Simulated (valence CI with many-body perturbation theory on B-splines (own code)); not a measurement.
# Ds²⁷⁺: electric-dipole lines

Calculated by relativistic CI+MBPT: five valence electrons over a frozen Dirac-Fock core [Xe] 4f14 5d10, radial functions for each j: 7 s, 7 p, 7 d, 7 f, 4 g, 2 h, with the one-electron correlation potential Σ1 (screened to all orders), the two-electron term Σ2, the three-electron term Σ3, Breit, model QED; selected single and double excitations, second order for the rest, scaled by the run's own slope (own B-spline code, finite nucleus).

No measured spectrum was set against this ion. As an estimate, large intervals hold to a few tenths of a per cent, small ones and those within an open d or f shell to about a per cent. Among the levels kept, up to 960 cm⁻¹ of a level comes from second order outside the variational space, and about a tenth of that is noise between levels of different J, which matters for small intervals. The start configuration was taken from a lighter ion of the sequence.

Lines 101 to 150 of 542 in falling wavelength, among levels below 191500 cm⁻¹, chosen from the strongest by gf and those to the six lowest levels. Wavelengths and rates use the calculated energies. Electric multipoles are in the length gauge, E1 and E2 with the static RPA response of the core. Weak lines are less certain than strong ones. Lines between different terms over intervals too small for the method are left out, as are lines whose strength nearly cancels. Where a level lies close to another of its J and parity, the split of strength between their lines is uncertain. The highest levels of a list are the least certain.

Levels are named by their leading jj configuration (3d3/2^4 stands for four electrons in 3d with j = 3/2), which in mixed levels can hold well under half, so a name can repeat and another be missing. Letters in brackets count levels of one name in rising energy.

```
λ vac (Å)                            Upper                            Lower   A (s⁻¹)  S (a.u.)
     2995  (5f5/2^2 5f7/2^2 6s) J=15/2 [e]     (5f5/2^3 5f7/2^2) J=15/2 [a]  9.22e+02  1.96e-04
     2970      (5f5/2 5f7/2^2 6s^2) J=11/2  (5f5/2^2 5f7/2^2 6s) J=13/2 [a]  5.33e+03  8.27e-04
     2969      (5f5/2 5f7/2^2 6s^2) J=17/2  (5f5/2^2 5f7/2^2 6s) J=15/2 [b]  3.34e+03  7.76e-04
     2922  (5f5/2^2 5f7/2^2 6s) J=11/2 [h]      (5f5/2^3 5f7/2^2) J=9/2 [a]  1.13e+03  1.67e-04
     2897     (5f5/2^3 5f7/2 6s) J=3/2 [a]                  (5f5/2^5) J=5/2  2.42e+03  1.16e-04
     2873   (5f5/2 5f7/2^2 6s^2) J=9/2 [c]   (5f5/2^2 5f7/2^2 6s) J=9/2 [e]  1.42e+03  1.66e-04
     2840        (5f5/2 5f7/2^3 6s) J=13/2      (5f5/2 5f7/2^2 6s^2) J=15/2  1.51e+03  2.40e-04
     2837  (5f5/2^2 5f7/2^2 6s) J=17/2 [d]     (5f5/2^3 5f7/2^2) J=15/2 [a]  5.31e+03  1.08e-03
     2811   (5f5/2^2 5f7/2 6s^2) J=7/2 [b]     (5f5/2^3 5f7/2 6s) J=7/2 [a]  2.23e+03  1.96e-04
     2809       (5f5/2^4 5f7/2) J=11/2 [b]    (5f5/2^3 5f7/2 6s) J=11/2 [c]  4.36e+03  5.72e-04
     2788     (5f5/2^3 5f7/2 6s) J=9/2 [e]   (5f5/2^2 5f7/2 6s^2) J=9/2 [a]  1.88e+03  2.01e-04
     2778      (5f5/2^3 5f7/2^2) J=7/2 [c]     (5f5/2^3 5f7/2 6s) J=7/2 [f]  2.44e+03  2.06e-04
     2763  (5f5/2^2 5f7/2^2 6s) J=11/2 [g]       (5f5/2^4 5f7/2) J=11/2 [b]  2.47e+03  3.08e-04
     2757   (5f5/2 5f7/2^2 6s^2) J=9/2 [c]   (5f5/2^2 5f7/2^2 6s) J=7/2 [d]  1.58e+03  1.64e-04
     2744      (5f5/2^3 5f7/2^2) J=5/2 [d]   (5f5/2^2 5f7/2^2 6s) J=5/2 [b]  1.05e+04  6.43e-04
     2741     (5f5/2^3 5f7/2^2) J=11/2 [d]  (5f5/2^2 5f7/2^2 6s) J=11/2 [c]  3.07e+03  3.74e-04
     2734  (5f5/2^2 5f7/2^2 6s) J=17/2 [b]      (5f5/2^2 5f7/2 6s^2) J=15/2  1.84e+03  3.34e-04
     2676    (5f5/2 5f7/2^3 6s) J=15/2 [a]     (5f5/2^3 5f7/2^2) J=15/2 [a]  2.04e+03  3.09e-04
     2674     (5f5/2^3 5f7/2 6s) J=9/2 [f]       (5f5/2^4 5f7/2) J=11/2 [a]  4.22e+03  3.99e-04
     2663        (5f5/2^4 5f7/2) J=3/2 [b]     (5f5/2^3 5f7/2 6s) J=3/2 [c]  5.80e+03  2.16e-04
     2650   (5f5/2^2 5f7/2 6s^2) J=5/2 [b]     (5f5/2^3 5f7/2 6s) J=5/2 [a]  2.74e+03  1.51e-04
     2644     (5f5/2^3 5f7/2^2) J=11/2 [f]  (5f5/2^2 5f7/2^2 6s) J=13/2 [c]  3.26e+03  3.57e-04
     2637      (5f5/2^3 5f7/2^2) J=7/2 [f]   (5f5/2^2 5f7/2^2 6s) J=9/2 [c]  2.83e+03  2.05e-04
     2604     (5f5/2^3 5f7/2 6s) J=9/2 [e]        (5f5/2^4 5f7/2) J=7/2 [a]  2.01e+03  1.75e-04
     2589      (5f5/2^3 5f7/2^2) J=7/2 [g]   (5f5/2^2 5f7/2^2 6s) J=7/2 [c]  1.19e+04  8.13e-04
     2576   (5f5/2^2 5f7/2^2 6s) J=5/2 [h]       (5f5/2 5f7/2^2 6s^2) J=7/2  7.21e+03  3.65e-04
     2571  (5f5/2^2 5f7/2^2 6s) J=13/2 [b]           (5f5/2^4 5f7/2) J=15/2  2.28e+03  2.67e-04
     2561   (5f5/2^2 5f7/2^2 6s) J=5/2 [i]   (5f5/2 5f7/2^2 6s^2) J=3/2 [a]  3.84e+03  1.91e-04
     2555      (5f5/2^3 5f7/2^2) J=7/2 [f]   (5f5/2^2 5f7/2^2 6s) J=5/2 [c]  2.55e+03  1.68e-04
     2551     (5f5/2^3 5f7/2 6s) J=5/2 [f]   (5f5/2^2 5f7/2 6s^2) J=7/2 [b]  9.02e+03  4.44e-04
     2550         (5f5/2^2 5f7/2^3) J=13/2  (5f5/2^2 5f7/2^2 6s) J=15/2 [d]  2.30e+03  2.64e-04
     2539      (5f5/2^3 5f7/2^2) J=9/2 [d]   (5f5/2^2 5f7/2^2 6s) J=7/2 [a]  3.32e+03  2.68e-04
     2533      (5f5/2^3 5f7/2^2) J=9/2 [e]  (5f5/2^2 5f7/2^2 6s) J=11/2 [d]  1.90e+03  1.52e-04
     2475         (5f5/2^2 5f7/2^3) J=11/2  (5f5/2^2 5f7/2^2 6s) J=13/2 [d]  4.91e+03  4.41e-04
     2445     (5f5/2^3 5f7/2^2) J=13/2 [d]  (5f5/2^2 5f7/2^2 6s) J=13/2 [c]  2.35e+03  2.37e-04
     2435        (5f5/2^4 5f7/2) J=3/2 [b]     (5f5/2^3 5f7/2 6s) J=5/2 [d]  6.45e+03  1.84e-04
     2429      (5f5/2^3 5f7/2^2) J=7/2 [e]     (5f5/2^3 5f7/2 6s) J=9/2 [f]  2.69e+03  1.52e-04
     2403  (5f5/2^2 5f7/2^2 6s) J=11/2 [h]       (5f5/2^4 5f7/2) J=11/2 [b]  2.28e+03  1.87e-04
     2393   (5f5/2^2 5f7/2^2 6s) J=9/2 [i]      (5f5/2^3 5f7/2^2) J=9/2 [a]  2.85e+03  1.93e-04
     2371      (5f5/2^3 5f7/2^2) J=7/2 [f]     (5f5/2^3 5f7/2 6s) J=5/2 [f]  3.17e+03  1.67e-04
     2346       (5f5/2^2 5f7/2 6s^2) J=1/2     (5f5/2^3 5f7/2 6s) J=3/2 [a]  1.48e+04  1.88e-04
     2344  (5f5/2^2 5f7/2^2 6s) J=11/2 [g]   (5f5/2^2 5f7/2 6s^2) J=9/2 [b]  4.93e+03  3.76e-04
     2342     (5f5/2^3 5f7/2^2) J=13/2 [d]  (5f5/2^2 5f7/2^2 6s) J=11/2 [d]  4.27e+03  3.79e-04
     2341     (5f5/2^3 5f7/2 6s) J=7/2 [b]                  (5f5/2^5) J=5/2  4.50e+02  2.28e-05
     2340     (5f5/2^3 5f7/2 6s) J=9/2 [a]             (5f5/2^3 6s^2) J=9/2  1.11e+03  7.01e-05
     2339   (5f5/2^2 5f7/2^2 6s) J=9/2 [j]   (5f5/2^2 5f7/2 6s^2) J=7/2 [c]  5.24e+03  3.31e-04
     2331  (5f5/2^2 5f7/2 6s^2) J=11/2 [b]    (5f5/2^3 5f7/2 6s) J=13/2 [a]  2.52e+03  1.89e-04
     2323  (5f5/2^2 5f7/2^2 6s) J=11/2 [e]  (5f5/2^2 5f7/2 6s^2) J=11/2 [b]  3.78e+03  2.81e-04
     2289        (5f5/2^4 5f7/2) J=7/2 [a]               (5f5/2^4 6s) J=5/2  9.94e+02  4.71e-05
     2283      (5f5/2^3 5f7/2^2) J=9/2 [b]     (5f5/2^3 5f7/2 6s) J=7/2 [d]  5.16e+03  3.03e-04
```

The run behind this took 23 min of wall time on one thread of Intel Xeon at 2.3 GHz. The host was shared with other jobs.
